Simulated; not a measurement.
Isoelectronic series with 46 electrons, all held in the configuration [Kr] 4d10, which need not be the ground one along the series. All-electron calculation, scalar-relativistic Kohn-Sham, PBE, spin-polarised, spherical densities, point nucleus. Program: a radial shooting solver on a logarithmic mesh with Libxc functionals. Total energies (hartree) and mean radii <r> (bohr):

ion	E (hartree)	4d	4p
Pd	-5045.89144	1.590	1.044
Sb5+	-6475.99667	1.002	0.8487
Ba10+	-8109.9681	0.7768	0.7079
Pm15+	-9952.9418	0.6423	0.6066
Dy20+	-12011.8277	0.5501	0.5305
Lu25+	-14295.0748	0.4820	0.4711
Os30+	-16812.8541	0.4294	0.4234
Tl35+	-19577.4182	0.3872	0.3841
Rn40+	-22603.6462	0.3526	0.3512
Pa45+	-25909.8477	0.3237	0.3231
Cm50+	-29518.9736	0.2991	0.2989
Md55+	-33460.5089	0.2779	0.2777
Sg60+	-37773.5846	0.2594	0.2590
Rg65+	-42512.4408	0.2431	0.2424
Lv70+	-47756.8905	0.2287	0.2275

Run times: 15 timed runs behind this took 0.22 to 0.25 s of wall time each (median 0.23 s), on one thread (processor not recorded).
